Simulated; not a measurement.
C3H6GeO can be A, `C#C[CH](O)[GeH3]`, or B, `CC#C[O][GeH3]`.

Program: an electronic-structure code. Geometries: PBE0-D4/def2-TZVP. ΔE: electronic, gas phase. CCSD(T)/CBS is the MP2 limit (def2-TZVPP, def2-QZVPP) plus CCSD(T) − MP2 in def2-TZVPP, frozen cores. Functionals use def2-TZVPP. B3LYP here is the variant with VWN-RPA as its local correlation; programs differ in this. For Ge outer-core shells are correlated without core-valence functions, which leaves a few kJ/mol of doubt a bond. Scalar relativity is left out up to krypton. One conformer a species, not always the lowest.

(1) Which is lower in electronic energy at CCSD(T)/CBS, and by how much? (Estimate.)

(2) Give E(B) − E(A) in kcal/mol with B2PLYP, CCSD(T)/def2-TZVPP, PBE0-D4, PBE-D4, B3LYP-D4, CCSD/def2-TZVPP, HF/def2-TZVPP. (Best estimate.)

Largest T1 diagnostic: 0.012.

## Answers

(1) Computed: B, by 11.5 kcal/mol.

(2) The calculation gave: B2PLYP -15.0, CCSD(T)/def2-TZVPP -12.5, PBE0-D4 -14.5, PBE-D4 -13.7, B3LYP-D4 -14.8, CCSD/def2-TZVPP -13.1, HF/def2-TZVPP -18.6. None reverses the order clearly.

The D4 term adds +1.1 kcal/mol with B3LYP and +0.6 kcal/mol with PBE0; it sums over pairs of atoms, weighted by their polarisabilities, and B3LYP, whose exchange is more repulsive, gets the larger term. In def2-TZVPP, CCSD(T) changes the Hartree–Fock value by +6.2 kcal/mol (the triples alone add +0.6 kcal/mol) and MP2 changes it by +5.6 kcal/mol.

Wall times of runs on species here (11 atoms): PBE-D4/def2-TZVPP single point (2 runs), 2.6 to 2.7 s each; B3LYP-D4/def2-TZVPP single point (2 runs), 5.5 s each; MP2/def2-QZVPP single point (2 runs), 28 to 29 s each; CCSD(T)/def2-TZVPP single point (2 runs), 4.1 to 4.4 min each. They ran on 4 threads of Arm Neoverse V1. The hosts were shared, and the program was a development build.
